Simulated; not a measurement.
Reactions of `C[Si]([SiH3])(Cl)Cl`.

Calculated with an electronic-structure code (gas phase, PBE0-D4/def2-TZVP geometries, no zero-point term in ΔE). CCSD(T)/CBS adds triple-zeta CCSD(T) − MP2 to the extrapolated MP2 energy (def2 sets, frozen cores). This one scheme is used for every species, atoms too. Open shells (•) are unrestricted, without spin–orbit coupling. Spin–orbit coupling would lower the free atoms: a little for Cl. Elements past krypton have def2 core potentials. Bonds to I are less sure, by a few kJ/mol each and by 10 to 20 or more in all where they break to atoms, as the def2 sets lack core-valence functions. One conformer a species, not always the lowest.

(1) Order these by ΔE at CCSD(T)/CBS, lowest first. (Estimate.)
A. `C[Si]([SiH3])(Cl)Cl` + H₂O → `C[Si](O)([SiH3])Cl` + HCl
B. `C[Si]([SiH3])(Cl)Cl` → Cl• + `C[Si]([SiH3])Cl`•
C. `C[Si]([SiH3])(Cl)Cl` + H–F → `F[Si]([SiH3])(Cl)Cl` + CH₄
D. `C[Si]([SiH3])(Cl)Cl` + HI → `C[Si](Cl)(Cl)I` + SiH₄
E. `C[Si]([SiH3])(Cl)Cl` + HCl → `C[Si](Cl)(Cl)Cl` + SiH₄
F. `C[Si]([SiH3])(Cl)Cl` + `[AlH3]` → `C[Si]([AlH2])([SiH3])Cl` + HCl
G. `C[Si]([SiH3])(Cl)Cl` + `O[SiH](Cl)CCl` → `O[SiH]([SiH3])CCl` + `C[Si](Cl)(Cl)Cl`
H. `C[Si]([SiH3])(Cl)Cl` + `CNB[SiH3]` → `CN([SiH3])B[SiH3]` + `C[SiH](Cl)Cl`

Largest T1 diagnostic: 0.014, for `CNB[SiH3]`.

## Answers

(1) C (-1.37 eV), E (-1.04 eV), D (-0.92 eV), H (-0.30 eV), A (+0.05 eV), G (+0.17 eV), F (+1.03 eV), B (+4.89 eV).

Wall-clock times of runs on species here (2 to 15 atoms): PBE0-D4/def2-TZVP relaxation (19 runs), 0.65 s to 5.1 min each; PBE0-D4/def2-TZVP vibrational analysis (15 runs), 0.8 s to 3.6 min each. They ran on 2 to 4 threads of various AMD EPYC, Arm Neoverse and Intel Xeon processors (where recorded). Some hosts were shared, and the program was a development build.
